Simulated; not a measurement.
Born–Oppenheimer molecular dynamics of C3H10ClGa (15 atoms, charge 0, multiplicity 1). It starts at the highest image of a converged band. Of that band: Neighbouring images differ by up to 1.4 eV, so the band resolves the path poorly. A vibrational analysis at the climbing image gives one clearly imaginary mode, 1403i cm⁻¹, and a faint second one (29i cm⁻¹) that may be numerical noise or a soft torsion: probably a first-order saddle point.

Method: RHF/def2-SVP.

```json
{
 "ensemble": "NVE (velocity Verlet)",
 "time step": "0.5 fs",
 "steps asked": "200",
 "starting velocities drawn for": "100 K",
 "seed": "7801"
}
```

Frames 1 fs apart, positions in Å, forces in eV/Å.

Velocities at 75 fs (Å/ps):

```
Ga 0.24 -6.84 -1.63
H 4.37 -43.24 9.86
C -6.12 6.86 -0.76
H -5.33 10.55 -2.19
H -7.67 6.83 -2.93
H -10.42 4.05 -12.21
C 5.59 5.07 -3.61
H -1.11 20.11 -0.37
H 12.56 7.81 11.12
C 1.41 2.80 2.82
H 1.79 6.29 5.61
H 4.82 -15.29 -5.53
H -2.07 -1.69 -5.37
Cl -0.91 9.13 3.53
H 8.17 -18.96 9.07
```

```xyz
15
Properties=species:S:1:pos:R:3:forces:R:3 time_fs=75 energy_less_start_eV=-0.513 T=406
Ga 0.111 -0.005 -0.235 0.35 0.05 0.12
H -0.039 -0.976 1.018 0.15 0.03 -0.09
C 1.877 0.573 -1.002 -0.31 0.64 0.64
H 2.585 -0.217 -1.171 0.39 -0.58 0.00
H 1.675 1.040 -1.956 0.01 0.23 -0.39
H 2.374 1.331 -0.365 -0.26 -0.37 -0.22
C -1.567 0.488 -1.187 -0.08 0.07 -0.43
H -2.376 0.213 -0.516 -0.32 -0.09 0.04
H -1.666 1.575 -1.348 0.13 -0.33 0.10
C -1.725 -0.228 -2.556 0.04 0.79 0.23
H -2.756 -0.148 -2.918 0.17 -0.03 -0.12
H -1.057 0.240 -3.288 -0.20 -0.07 -0.03
H -1.461 -1.278 -2.538 -0.04 -0.40 0.15
Cl -0.047 2.552 1.678 0.14 -0.11 1.83
H 0.079 2.351 2.991 -0.17 0.17 -1.84
15
Properties=species:S:1:pos:R:3:forces:R:3 time_fs=76 energy_less_start_eV=-0.512 T=405
Ga 0.111 -0.011 -0.237 0.31 -0.15 0.39
H -0.034 -1.019 1.027 0.17 0.29 -0.39
C 1.871 0.581 -1.002 -0.42 0.38 0.25
H 2.581 -0.210 -1.173 0.35 -0.54 0.01
H 1.667 1.048 -1.961 0.01 0.14 -0.26
H 2.363 1.334 -0.378 -0.08 -0.09 0.05
C -1.561 0.493 -1.191 -0.20 0.01 -0.11
H -2.378 0.233 -0.516 -0.20 -0.12 -0.06
H -1.653 1.582 -1.337 0.16 -0.29 -0.03
C -1.724 -0.225 -2.553 0.10 0.54 0.09
H -2.754 -0.142 -2.913 0.13 -0.02 -0.15
H -1.053 0.224 -3.294 -0.20 0.03 -0.02
H -1.463 -1.282 -2.542 -0.10 -0.23 0.24
Cl -0.048 2.561 1.682 0.16 -0.18 1.86
H 0.086 2.333 2.991 -0.18 0.22 -1.88
15
Properties=species:S:1:pos:R:3:forces:R:3 time_fs=77 energy_less_start_eV=-0.525 T=412
Ga 0.111 -0.018 -0.239 0.27 -0.31 0.57
H -0.027 -1.059 1.033 0.18 0.50 -0.62
C 1.864 0.588 -1.003 -0.42 -0.05 -0.27
H 2.581 -0.207 -1.175 0.16 -0.31 0.04
H 1.659 1.057 -1.968 0.03 0.01 -0.05
H 2.351 1.335 -0.390 0.14 0.23 0.35
C -1.556 0.498 -1.194 -0.35 -0.14 0.24
H -2.383 0.252 -0.517 -0.03 -0.14 -0.19
H -1.638 1.585 -1.326 0.18 -0.15 -0.15
C -1.722 -0.221 -2.550 0.16 0.20 -0.04
H -2.750 -0.136 -2.909 0.05 -0.01 -0.18
H -1.051 0.209 -3.300 -0.17 0.13 -0.01
H -1.466 -1.288 -2.544 -0.18 0.02 0.32
Cl -0.049 2.570 1.686 0.13 -0.16 1.43
H 0.092 2.317 2.973 -0.15 0.19 -1.44
15
Properties=species:S:1:pos:R:3:forces:R:3 time_fs=78 energy_less_start_eV=-0.528 T=414
Ga 0.112 -0.025 -0.240 0.23 -0.42 0.68
H -0.018 -1.094 1.032 0.18 0.64 -0.76
C 1.857 0.595 -1.003 -0.30 -0.48 -0.73
H 2.582 -0.207 -1.177 -0.09 0.00 0.09
H 1.652 1.066 -1.976 0.05 -0.12 0.16
H 2.340 1.339 -0.399 0.29 0.46 0.56
C -1.551 0.503 -1.198 -0.47 -0.32 0.56
H -2.387 0.269 -0.520 0.11 -0.15 -0.30
H -1.621 1.587 -1.316 0.19 0.02 -0.26
C -1.721 -0.218 -2.547 0.20 -0.12 -0.17
H -2.746 -0.130 -2.907 -0.02 0.00 -0.19
H -1.051 0.195 -3.306 -0.12 0.21 -0.01
H -1.471 -1.293 -2.543 -0.23 0.25 0.38
Cl -0.050 2.579 1.691 0.04 -0.02 0.55
H 0.096 2.302 2.942 -0.06 0.04 -0.56
15
Properties=species:S:1:pos:R:3:forces:R:3 time_fs=79 energy_less_start_eV=-0.506 T=401
Ga 0.112 -0.032 -0.241 0.19 -0.47 0.72
H -0.008 -1.123 1.024 0.17 0.72 -0.81
C 1.850 0.602 -1.004 -0.08 -0.70 -0.94
H 2.583 -0.207 -1.178 -0.30 0.27 0.13
H 1.645 1.075 -1.982 0.07 -0.20 0.30
H 2.332 1.348 -0.403 0.32 0.48 0.59
C -1.546 0.507 -1.201 -0.52 -0.44 0.78
H -2.391 0.284 -0.525 0.19 -0.16 -0.34
H -1.603 1.590 -1.309 0.19 0.17 -0.34
C -1.719 -0.214 -2.544 0.18 -0.34 -0.30
H -2.742 -0.124 -2.907 -0.07 0.01 -0.19
H -1.052 0.183 -3.312 -0.05 0.26 0.00
H -1.478 -1.296 -2.539 -0.25 0.39 0.40
Cl -0.050 2.588 1.696 -0.10 0.24 -0.63
H 0.100 2.288 2.906 0.08 -0.23 0.63
15
Properties=species:S:1:pos:R:3:forces:R:3 time_fs=80 energy_less_start_eV=-0.475 T=383
Ga 0.112 -0.039 -0.243 0.17 -0.46 0.68
H 0.003 -1.146 1.009 0.16 0.74 -0.79
C 1.843 0.609 -1.006 0.19 -0.65 -0.82
H 2.581 -0.205 -1.177 -0.41 0.43 0.14
H 1.639 1.081 -1.985 0.07 -0.22 0.33
H 2.326 1.360 -0.402 0.19 0.28 0.43
C -1.542 0.512 -1.204 -0.49 -0.47 0.88
H -2.393 0.299 -0.534 0.18 -0.17 -0.30
H -1.583 1.593 -1.305 0.18 0.23 -0.39
C -1.717 -0.211 -2.542 0.09 -0.42 -0.43
H -2.738 -0.119 -2.909 -0.09 0.02 -0.15
H -1.053 0.173 -3.318 0.00 0.28 0.02
H -1.488 -1.295 -2.531 -0.23 0.40 0.40
Cl -0.051 2.597 1.700 -0.25 0.53 -1.70
H 0.104 2.272 2.875 0.23 -0.54 1.70
15
Properties=species:S:1:pos:R:3:forces:R:3 time_fs=81 energy_less_start_eV=-0.479 T=386
Ga 0.113 -0.046 -0.244 0.16 -0.39 0.57
H 0.017 -1.161 0.986 0.13 0.68 -0.69
C 1.836 0.615 -1.009 0.44 -0.38 -0.45
H 2.575 -0.198 -1.176 -0.38 0.44 0.13
H 1.634 1.085 -1.985 0.05 -0.18 0.25
H 2.323 1.376 -0.396 -0.02 -0.05 0.16
C -1.538 0.516 -1.206 -0.38 -0.37 0.85
H -2.393 0.311 -0.546 0.09 -0.18 -0.19
H -1.561 1.599 -1.304 0.16 0.18 -0.40
C -1.715 -0.208 -2.539 -0.04 -0.34 -0.57
H -2.736 -0.113 -2.912 -0.06 0.03 -0.11
H -1.054 0.167 -3.324 0.05 0.27 0.07
H -1.500 -1.291 -2.519 -0.17 0.29 0.37
Cl -0.052 2.607 1.705 -0.31 0.67 -2.05
H 0.111 2.251 2.861 0.29 -0.69 2.06
15
Properties=species:S:1:pos:R:3:forces:R:3 time_fs=82 energy_less_start_eV=-0.530 T=415
Ga 0.113 -0.053 -0.245 0.15 -0.24 0.40
H 0.031 -1.170 0.957 0.10 0.55 -0.51
C 1.829 0.620 -1.012 0.56 -0.02 0.03
H 2.565 -0.188 -1.173 -0.22 0.30 0.08
H 1.629 1.088 -1.983 0.01 -0.08 0.07
H 2.319 1.391 -0.389 -0.22 -0.36 -0.11
C -1.534 0.520 -1.207 -0.22 -0.17 0.73
H -2.393 0.322 -0.559 -0.06 -0.17 -0.04
H -1.538 1.607 -1.308 0.12 0.04 -0.37
C -1.713 -0.205 -2.538 -0.19 -0.16 -0.68
H -2.734 -0.106 -2.916 -0.01 0.04 -0.05
H -1.055 0.162 -3.329 0.08 0.22 0.12
H -1.513 -1.284 -2.503 -0.09 0.08 0.32
Cl -0.053 2.616 1.708 -0.24 0.51 -1.44
H 0.120 2.224 2.865 0.22 -0.53 1.46
15
Properties=species:S:1:pos:R:3:forces:R:3 time_fs=83 energy_less_start_eV=-0.572 T=440
Ga 0.114 -0.061 -0.246 0.15 -0.02 0.15
H 0.047 -1.173 0.922 0.07 0.34 -0.26
C 1.823 0.626 -1.014 0.52 0.30 0.48
H 2.553 -0.175 -1.169 0.03 0.05 0.02
H 1.624 1.090 -1.980 -0.03 0.03 -0.14
H 2.314 1.402 -0.383 -0.36 -0.56 -0.30
C -1.531 0.523 -1.208 -0.04 0.06 0.55
H -2.393 0.331 -0.573 -0.21 -0.14 0.11
H -1.513 1.615 -1.315 0.06 -0.14 -0.31
C -1.711 -0.202 -2.537 -0.33 0.07 -0.75
H -2.732 -0.099 -2.921 0.04 0.05 0.01
H -1.055 0.160 -3.334 0.11 0.15 0.17
H -1.527 -1.276 -2.484 0.00 -0.16 0.24
Cl -0.054 2.626 1.712 -0.07 0.11 -0.29
H 0.132 2.191 2.884 0.05 -0.14 0.32
15
Properties=species:S:1:pos:R:3:forces:R:3 time_fs=84 energy_less_start_eV=-0.563 T=435
Ga 0.114 -0.068 -0.247 0.16 0.27 -0.16
H 0.063 -1.173 0.885 0.04 0.06 0.05
C 1.817 0.631 -1.017 0.35 0.50 0.76
H 2.541 -0.161 -1.165 0.30 -0.22 -0.05
H 1.619 1.092 -1.978 -0.06 0.13 -0.30
H 2.305 1.408 -0.379 -0.39 -0.59 -0.36
C -1.527 0.527 -1.208 0.08 0.24 0.38
H -2.395 0.339 -0.586 -0.30 -0.08 0.22
H -1.488 1.622 -1.325 -0.01 -0.30 -0.23
C -1.710 -0.200 -2.536 -0.42 0.23 -0.75
H -2.729 -0.092 -2.926 0.07 0.06 0.06
H -1.054 0.159 -3.336 0.14 0.07 0.21
H -1.542 -1.270 -2.463 0.07 -0.33 0.14
Cl -0.055 2.635 1.715 0.11 -0.33 0.79
H 0.144 2.157 2.905 -0.13 0.29 -0.76
15
Properties=species:S:1:pos:R:3:forces:R:3 time_fs=85 energy_less_start_eV=-0.518 T=408
Ga 0.115 -0.075 -0.248 0.16 0.59 -0.50
H 0.080 -1.173 0.849 0.01 -0.26 0.39
C 1.812 0.638 -1.019 0.12 0.50 0.78
H 2.533 -0.149 -1.162 0.48 -0.41 -0.10
H 1.613 1.095 -1.979 -0.07 0.17 -0.35
H 2.292 1.409 -0.379 -0.31 -0.44 -0.27
C -1.524 0.531 -1.208 0.10 0.31 0.26
H -2.399 0.346 -0.596 -0.28 0.00 0.26
H -1.464 1.626 -1.337 -0.08 -0.37 -0.14
C -1.708 -0.197 -2.536 -0.45 0.25 -0.67
H -2.726 -0.084 -2.930 0.07 0.07 0.08
H -1.052 0.159 -3.337 0.17 -0.02 0.22
H -1.555 -1.266 -2.441 0.10 -0.36 0.01
Cl -0.056 2.645 1.718 0.24 -0.68 1.51
H 0.154 2.126 2.919 -0.26 0.63 -1.47
15
Properties=species:S:1:pos:R:3:forces:R:3 time_fs=86 energy_less_start_eV=-0.477 T=384
Ga 0.115 -0.082 -0.249 0.15 0.90 -0.83
H 0.096 -1.175 0.816 -0.01 -0.57 0.70
C 1.806 0.644 -1.020 -0.08 0.25 0.51
H 2.529 -0.141 -1.159 0.50 -0.42 -0.12
H 1.607 1.100 -1.984 -0.05 0.14 -0.26
H 2.276 1.405 -0.382 -0.14 -0.14 -0.07
C -1.520 0.535 -1.207 0.00 0.26 0.20
H -2.407 0.353 -0.604 -0.16 0.11 0.22
H -1.439 1.626 -1.351 -0.15 -0.34 -0.05
C -1.707 -0.194 -2.536 -0.42 0.10 -0.50
H -2.723 -0.075 -2.933 0.03 0.08 0.08
H -1.048 0.159 -3.335 0.21 -0.09 0.20
H -1.568 -1.267 -2.419 0.11 -0.24 -0.13
Cl -0.057 2.654 1.722 0.30 -0.86 1.78
H 0.163 2.101 2.920 -0.32 0.81 -1.74
```

Of the whole run (100 fs, mean temperature of the second half 368 K): The conserved energy stayed within 0.086 meV per atom of its start (net change -0.031 meV per atom), so the integration is sound. The kinetic energy rose, since the run started high on the potential surface and went downhill. It ends in pieces (C3H9Ga + ClH), so much of that is their flight and rotation, not heat. A run of 0.1 ps of so small a system gives no equilibrium averages. The orbitals stay closed-shell, which can raise the energy where a bond breaks towards radicals; this wasn't checked here.

Time of the run: 5.1 min on 4 threads of Arm Neoverse V2, on a shared host, peak memory 0.42 GiB.
